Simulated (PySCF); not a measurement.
Precursor series Zn Cl-N(CH3)2. Gas-phase values, no solvent. One relaxed conformer stands for each flexible species; it need not be the lowest.

The LUMO from two functionals at the same geometries (TPSS-D3(BJ)/def2-SVP), both in PySCF: PBE-D3(BJ)/def2-TZVP and B3LYP-D3(BJ)/def2-TZVP. B3LYP has the VWN-RPA correlation part, as in Gaussian. 

| species | PBE-D3(BJ)/def2-TZVP (eV) |
|---|---|
| 0 of 2 Cl replaced by N(CH3)2 ([Zn(Cl)2]) | -2.70 |
| 1 of 2 Cl replaced by N(CH3)2 ([Zn(Cl)(N(CH3)2)]) | -1.83 |
| 2 of 2 Cl replaced by N(CH3)2 ([Zn(N(CH3)2)2]) | -1.10 |

Task: What does B3LYP-D3(BJ)/def2-TZVP give for each?

Result: 
- 0 of 2 Cl replaced by N(CH3)2 ([Zn(Cl)2]): -2.11
- 1 of 2 Cl replaced by N(CH3)2 ([Zn(Cl)(N(CH3)2)]): -1.25
- 2 of 2 Cl replaced by N(CH3)2 ([Zn(N(CH3)2)2]): -0.53
Over these rows, drawn at random from the members with no instability flagged (it was tested for open shells, ions and some series alone), PBE minus B3LYP-D3(BJ): mean -0.58 eV, from -0.59 eV to -0.57 eV.
